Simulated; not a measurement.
Species: Bk II. Configuration: [Rn] 5f4 6d2 7s2 7p2 (not the ground configuration). All-electron calculation, Dirac Kohn-Sham, PBE, spin-unpolarised, spherical densities, finite nucleus; open shells fill j = l - 1/2 first; Fermi nuclear charge, rms radius 5.82 fm (estimated from 0.836 A^(1/3) + 0.57 fm). Program: a radial shooting solver on a logarithmic mesh with Libxc functionals.

Normalised radial functions P(r) = r R(r) (large component), r in bohr:

```
   r/bohr * 5f7/2, o 6d5/2 (the largest magnitude, 1.02, reaches the edge; | marks zero, & curves that meet)
 0.001828                             &
 0.002518                             &
  0.00344                             &
 0.004737                             &
 0.006472                             &
 0.008913                             &
  0.01227                             &
  0.01677                             &
  0.02309                             *o
  0.03155                             * o
  0.04344                             |* o
  0.05935                             | * o
  0.08174                             |   *o
   0.1117                             |   o   *
   0.1538                            o|           *
   0.2118                       o     |              *
   0.2893                       o     |          *
   0.3984                            *|o
   0.5443             *               |        o
   0.7496  *                          |       o
    1.024  *                      o   |
     1.41           *o                |
    1.927         o          *        |
    2.653              o           *  |
    3.654                     o      *|
    4.991                           o *
    6.874                             &
    9.391                             &
```

5f7/2 (empty): eigenvalue -37.012 eV, 1 radial node at r = 0.394 bohr, <r> = 1.05 bohr, 90 % of the charge inside 1.61 bohr. 6d5/2 (empty): eigenvalue -16.359 eV, 3 radial nodes at r = 0.146, 0.383, 0.944 bohr, <r> = 2.17 bohr, 90 % of the charge inside 3.21 bohr.

Time and hardware: the run behind this took 0.21 s (wall time) on one thread (processor not recorded).
